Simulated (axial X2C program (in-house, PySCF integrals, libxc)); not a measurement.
# Worked dissociation energy of RfCl: LDA, non-relativistic

Computed with an axial X2C code built on PySCF integrals. The Hamiltonian is the X2C one with the speed of light multiplied by 100, which is the non-relativistic limit. Basis: Rf dyall-v2z [11s10p9d7f], Cl dyall-v2z [6s6p1d] (cores contracted in-house); Gaussian nuclei, density fitting, unrestricted open shells. Masses: Rf 267 u (mass number), Cl 34.969 u.

Molecular state: M_S = 3/2, Λ = 0 (beyond evenly filled blocks: σα, δ+α, δ-α).

- E(Rf) (2M_S = 4, M_L = 2): -34328.286383 hartree
- E(Cl) (2M_S = 1, M_L = 1): -458.651456 hartree
- E(RfCl) at Re: -34787.141576 hartree
- ωe: 362.2 cm⁻¹
- ωexe: 1.04 cm⁻¹

Question: Work out De and D0.

Answer: De = -34328.286383 + (-458.651456) − (-34787.141576) = 0.20374 hartree = 5.544 eV. The zero-point energy is ωe/2 − ωexe/4 = 181 cm⁻¹ = 0.022 eV, so D0 = 5.522 eV.

The state is a single determinant with fixed occupations, the lowest that a limited PBE0 search found. Dissociation energies refer to the lowest single-determinant-based atoms at the same level and basis. PBE0 can misorder states that lie within some tenths of an eV, so this need not be the ground state of the molecule. The nearest other spin-free determinant of the search, M_S = 3/2, Λ = 3, lies 0.31 eV up at the distance of the search. The functionals have no current-density term, which raises determinants with orbital currents, atoms included. At some level and bond length an empty orbital lies below a filled one.

LDA overbinds, often by about an eV.

Each atomic determinant is the lowest at this level and need not be a pure term. Totals compare only within one Hamiltonian and basis.

Cost: the run behind this (2 atoms in its input) took 4 s of wall time on one thread of Arm Neoverse N1. The host was shared with other jobs, which can slow a run.
